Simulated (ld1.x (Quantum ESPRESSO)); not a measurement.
## ytterbium (Yb): PAW pseudisation with PBEsol, scalar-relativistic reference atom.

The input file (ld1.x (Quantum ESPRESSO) 7.5):

```
&input
   title='Yb', zed=70., rel=1, dft='PBESOL', iswitch=3,
   config='[Xe] 4f14 5d0 6s2 6p0',
   nld=3, rlderiv=2.85, eminld=-6.0, emaxld=5.0, deld=0.02
 /
 &inputp
   pseudotype=3, lpaw=.true., tm=.true., lloc=-1, rcloc=1.90,
   nlcc=.true., new_core_ps=.true., rcore=1.10,
   which_augfun='PSQ', rmatch_augfun_nc=.true.,
   file_pseudopw='Yb.UPF', file_wfcaegen='ae.wfc', file_wfcncgen='nc.wfc', file_beta='beta', file_chi='chi', file_wfcusgen='us.wfc'
 /
6
5S  1  0   2.00   0.00  1.70  1.80  0.0
6S  2  0   2.00   0.00  1.70  1.80  0.0
5P  2  1   6.00   0.00  1.95  2.10  0.0
6P  3  1   0.00   0.00  1.95  2.10  0.0
5D  3  2   0.00   0.00  1.95  2.60  0.0
5D  3  2   0.00   0.80  1.95  2.60  0.0
 &test
   configts(1)='5s2 5p6 5d0 6s2 6p0'
 /
```

Command:

```bash
ld1.x < Yb.in > Yb.out
```

Output (shortened: banner, matrices, multipoles, cross overlaps and the repeated all-electron block are left out):

```
Program LD1 v.7.5
     --------------------------- All-electron run ----------------------------

     Yb
     scalar relativistic calculation

     atomic number is 70.00
     dft =PBESOL   lsd =0 sic =0 latt =0  beta=0.20 tr2=1.0E-14
     Exchange-correlation= PBESOL
                           (   1   4  10   8   0   0   0)
     mesh =1269 r(mesh) =  99.63413 a.u. xmin = -7.00 dx = 0.01250
     1 Ry =  13.60569312 eV, c = 137.03599908

     n l     nl                  e(Ry)          e(Ha)          e(eV)
     1 0     1S 1( 2.00)     -4499.7418     -2249.8709    -61222.1055
     2 0     2S 1( 2.00)      -762.3879      -381.1940    -10372.8161
     2 1     2P 1( 6.00)      -671.9551      -335.9775     -9142.4144
     3 0     3S 1( 2.00)      -171.8240       -85.9120     -2337.7846
     3 1     3P 1( 6.00)      -144.5695       -72.2848     -1966.9685
     4 0     4S 1( 2.00)       -33.7819       -16.8909      -459.6255
     4 1     4P 1( 6.00)       -24.8361       -12.4180      -337.9119
     3 2     3D 1(10.00)      -111.3884       -55.6942     -1515.5160
     5 0     5S 1( 2.00)        -4.0404        -2.0202       -54.9721
     5 1     5P 1( 6.00)        -2.0182        -1.0091       -27.4595
     4 2     4D 1(10.00)       -13.0682        -6.5341      -177.8024
     4 3     4F 1(14.00)        -0.2249        -0.1124        -3.0596
     5 2     5D 1( 0.00)        -0.0499        -0.0249        -0.6784
     6 0     6S 1( 2.00)        -0.2893        -0.1447        -3.9362
     6 1     6P 1( 0.00)        -0.0797        -0.0398        -1.0841

     final scf error:  7.7E-15 reached in  34 iterations

     Etot =  -28110.876065 Ry,  -14055.438033 Ha, -382467.953163 eV

     Ekin =   30636.252158 Ry,   15318.126079 Ha,  416827.445300 eV
     Encl =  -69211.796673 Ry,  -34605.898336 Ha, -941674.466021 eV
     Eh   =   11041.470558 Ry,    5520.735279 Ha,  150226.860045 eV
     Exc  =    -576.802109 Ry,    -288.401054 Ha,   -7847.792487 eV

     normalization and overlap integrals

     s(1S/1S) =  1.000000  <r> =   0.0197  <r2> =    0.0005  r(max) =   0.0123
     s(2S/2S) =  1.000000  <r> =   0.0833  <r2> =    0.0082  r(max) =   0.0708
     s(2P/2P) =  1.000000  <r> =   0.0742  <r2> =    0.0067  r(max) =   0.0572
     s(3S/3S) =  1.000000  <r> =   0.2168  <r2> =    0.0537  r(max) =   0.1997
     s(3P/3P) =  1.000000  <r> =   0.2163  <r2> =    0.0542  r(max) =   0.1972
     s(4S/4S) =  1.000000  <r> =   0.4880  <r2> =    0.2689  r(max) =   0.4557
     s(4P/4P) =  1.000000  <r> =   0.5184  <r2> =    0.3059  r(max) =   0.4790
     s(3D/3D) =  1.000000  <r> =   0.1961  <r2> =    0.0451  r(max) =   0.1595
     s(5S/5S) =  1.000000  <r> =   1.2080  <r2> =    1.6462  r(max) =   1.0661
     s(5P/5P) =  1.000000  <r> =   1.4507  <r2> =    2.4070  r(max) =   1.2386
     s(4D/4D) =  1.000000  <r> =   0.5602  <r2> =    0.3646  r(max) =   0.4912
     s(4F/4F) =  1.000001  <r> =   0.7912  <r2> =    0.8859  r(max) =   0.4851
     s(5D/5D) =  1.000000  <r> =   3.8321  <r2> =   19.6663  r(max) =   2.1202
     s(6S/6S) =  1.000000  <r> =   3.9084  <r2> =   17.4593  r(max) =   3.2838
     s(6P/6P) =  1.000000  <r> =   5.7870  <r2> =   39.0182  r(max) =   4.6600

     ------------------------ End of All-electron run ------------------------

     --------------------- Generating PAW atomic setup --------------------

      Generating local potential from pseudized AE potential:
      Matching radius rcloc =   1.9000

      Local pseudo, rcloc= 1.918 Estimated cut-off energy=     6.82 Ry

      Computing core charge for nlcc:

       r > 1.11 : true rho core
      Core charge pseudized with two Bessel functions
      Integrated core pseudo-charge :  18.17
      Wfc-us  5S rcutus= 1.780  Estimated cut-off energy=    16.94 Ry
      Wfc-us  6S rcutus= 1.780  Estimated cut-off energy=    33.06 Ry
      Wfc-us  5P rcutus= 2.120  Estimated cut-off energy=    18.65 Ry
      Wfc-us  6P rcutus= 2.120  Estimated cut-off energy=    33.27 Ry
      Wfc-us  5D rcutus= 2.590  Estimated cut-off energy=    16.67 Ry
      Wfc-us  5D rcutus= 2.590  Estimated cut-off energy=    20.96 Ry

     Required augmentation: PSQ   radius:    2.600000

     Q pseudized with Bessel functions
     Expected ecutrho=     109.0249 due to l1=  2   l2=  2

     Estimated PAW energy = -631.983029 Ryd

     ------------------- End of pseudopotential generation -------------------

     Computing logarithmic derivative in   2.84418
     Computing logarithmic derivative in   2.84418
     Computing the partial wave expansion
     R is outside the sphere for l=    0 j= 0.00
     R is outside the sphere for l=    0 j= 0.00
     R is outside the sphere for l=    1 j= 0.00
     R is outside the sphere for l=    1 j= 0.00
     R is outside the sphere for l=    2 j= 0.00
     R is outside the sphere for l=    2 j= 0.00

     ---------------------- Testing the pseudopotential ----------------------

     Yb
     scalar relativistic calculation

     atomic number is 70.00   valence charge is 10.00
     dft = SLA  PW   PSX  PSC   lsd =0 sic =0 latt =0  beta=0.20 tr2=1.0E-14
     mesh =1269 r(mesh) =  99.63413 xmin = -7.00 dx = 0.01250

     n l     nl             e AE (Ry)        e PS (Ry)    De AE-PS (Ry)
     1 0     5S   1( 2.00)       -4.04038       -4.04041        0.00003
     2 1     5P   1( 6.00)       -2.01824       -2.01825        0.00002
     3 2     5D   1( 0.00)       -0.04986       -0.04986       -0.00000
     2 0     6S   1( 2.00)       -0.28930       -0.28929       -0.00001
     3 1     6P   1( 0.00)       -0.07968       -0.07968       -0.00000

     eps = 3.6E-15  iter = 11

     Etot =  -28110.876065 Ry,  -14055.438033 Ha, -382467.953163 eV
     Etotps =  -631.983018 Ry,    -315.991509 Ha,   -8598.567006 eV

     Ekin =     158.409950 Ry,      79.204975 Ha,    2155.277164 eV
     Encl =    -265.466981 Ry,    -132.733490 Ha,   -3611.862271 eV
     Ehrt =      51.875595 Ry,      25.937797 Ha,     705.803420 eV
     Ecxc =    -576.801582 Ry,    -288.400791 Ha,   -7847.785319 eV
     (Ecc =     -42.606890 Ry,     -21.303445 Ha,    -579.696276 eV)

     ---------------------- End of pseudopotential test ----------------------
```

The ghost test of this file was not conclusive. Its overlap operator is not positive definite in a basis up to 400 Ry (lowest eigenvalue s -0.62, p -0.18), so the file is unfit for use: the generalised eigenproblem breaks down once the basis is large enough, and its test numbers describe a broken file.

Generation and configuration tests took about 4.8 s on one core of a shared server CPU.
